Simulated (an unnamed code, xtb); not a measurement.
# Two structures of CH2FInO

We compare I, `FC[O][In]`, a singlet, with II, a singlet given by its coordinates. Both are gas-phase species (loosely bound parts included), relaxed with PBE0-D3(BJ)/def2-SVP; the shapes shown needn't be the lowest conformers.

I (Å):

```yaml
atoms:
  - { symbol: C, position_ang: [-0.8661, -0.4628, -1.3634] }
  - { symbol: F, position_ang: [-0.9030, 0.7490, -0.5877] }
  - { symbol: In, position_ang: [-0.8367, 1.9332, -3.0223] }
  - { symbol: O, position_ang: [-0.8280, -0.1511, -2.6507] }
  - { symbol: H, position_ang: [0.0346, -0.9972, -0.9939] }
  - { symbol: H, position_ang: [-1.7779, -1.0152, -1.0519] }
```

II (Å):

```yaml
atoms:
  - { symbol: C, position_ang: [0.4972, 0.3763, -2.2848] }
  - { symbol: F, position_ang: [-0.9781, -1.4382, -0.7325] }
  - { symbol: In, position_ang: [-1.2597, 0.1222, 0.5506] }
  - { symbol: O, position_ang: [0.2345, 1.1839, -1.4232] }
  - { symbol: H, position_ang: [0.1278, -0.6696, -2.2023] }
  - { symbol: H, position_ang: [1.1111, 0.6780, -3.1655] }
```

Close contacts (Å): C1–O4 1.21, F2–In3 2.04, In3–O4 2.69, C1–H5 1.11, C1–H6 1.12.

Energies in hartree; the thermal terms are from PBE0-D3(BJ)/def2-SVP harmonic frequencies (ideal gas, rigid rotor, one conformer each, 298.15 K, 1 atm) and include the zero-point energy:

|  | I | II |
| --- | --- | --- |
| E, CCSD(T)/def2-TZVP | −403.628090 | −403.632128 |
| zero-point energy | 0.033595 | 0.030510 |
| H(298 K) − E | 0.039354 | 0.037377 |
| G(298 K) − E | 0.003512 | −0.000656 |

Q: Work out ΔE, ΔE₀, ΔH and ΔG for I → II in kJ/mol (1 Eh = 2625.50 kJ/mol) and the equilibrium ratio [II]/[I].

A: 1. ΔE = −403.632128 − (−403.628090) = −0.004038 Eh = −10.60 kJ/mol.
2. ΔE₀ = ΔE + ΔZPE = −0.004038 + (−0.003085) Eh = −18.70 kJ/mol.
3. ΔH = ΔE + (−0.001977) Eh = −15.79 kJ/mol.
4. ΔG = ΔE + (−0.004168) Eh = −21.54 kJ/mol, so ΔS = (ΔH − ΔG)/T = +19.3 J/(mol K).
5. kT = 0.9442 mEh, so K = [II]/[I] = exp(−ΔG/kT) = exp(+8.69) ≈ 5.9 × 10^3.

Structure II is favoured at this temperature. An error of 4 kJ/mol in ΔG would change K by a factor of 5. PBE0-D3(BJ)/def2-SVP gave ΔE the other sign. Mirror images and further conformers aren't counted.

Other levels gave ΔE = +7.7 (PBE0-D3(BJ)/def2-SVP); −17.5 (HF/def2-TZVP); −9.2 (MP2/def2-TZVP) kJ/mol. The correlated steps freeze 7 core orbitals; the filled d shell of In is correlated, in a basis made for valence electrons. Atoms past krypton carry core potentials in the def2 sets, without spin–orbit terms. Programs: unnamed code.

The unnamed code was a development build.
